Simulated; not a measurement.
C₄H₈Br₂MnN₂⁺, that is Mn(dadMe)Br2 with one electron fewer. Charge 1, multiplicity 5. Geometry PBE-D4/def2-SVP.

```xyz
17

Mn   -0.251    1.243    0.693
N     1.219    0.326   -0.443
C     2.516    0.894   -0.758
C     0.889   -0.873   -0.815
C    -0.440   -1.357   -0.428
N    -1.169   -0.573    0.305
C    -2.505   -0.948    0.728
H     2.366    1.829   -1.336
H     3.152    0.183   -1.323
H     3.024    1.186    0.185
H     1.575   -1.515   -1.402
H    -0.794   -2.354   -0.755
H    -2.797   -1.944    0.340
H    -2.546   -0.932    1.836
H    -3.227   -0.180    0.376
Br    0.240    3.390    0.083
Br   -1.250    1.624    2.713
```

At PBE0-D4/def2-TZVP the relaxed charge 1 quintet is spin-contaminated (final ⟨S²⟩ up to 6.17, 6.00 for a pure state).

Estimate the α-spin orbital energies around the gap (eV) with PBE-D4/def2-TZVP, PBE0-D4/def2-TZVP.


```csv
orbital,PBE-D4/def2-TZVP,PBE0-D4/def2-TZVP
HOMO−5,-11.84,-13.35
HOMO−4,-11.60,-13.14
HOMO−3,-10.85,-12.15
HOMO−2,-10.39,-11.76
HOMO−1,-10.38,-11.59
HOMO,-10.11,-11.54
LUMO,-8.92,-8.48
LUMO+1,-8.39,-7.82
LUMO+2,-5.44,-4.36
LUMO+3,-4.11,-3.42
LUMO+4,-3.58,-2.81
LUMO+5,-3.52,-2.75
β HOMO,-10.39,-11.49
β LUMO,-9.15,-8.31
```

Wall time of the runs with 17 atoms in the input: PBE-D4/def2-TZVP single point, 21 s; PBE0-D4/def2-TZVP single point, 87 s. They ran on 4 threads of Arm Neoverse V2. Launch command: `dft run in.yaml --threads 4 --pin off --events-out ev --progress --plain --max-ram 9574MiB`. Each time covers all that its run computed. The hosts were shared, and the program was a development build.
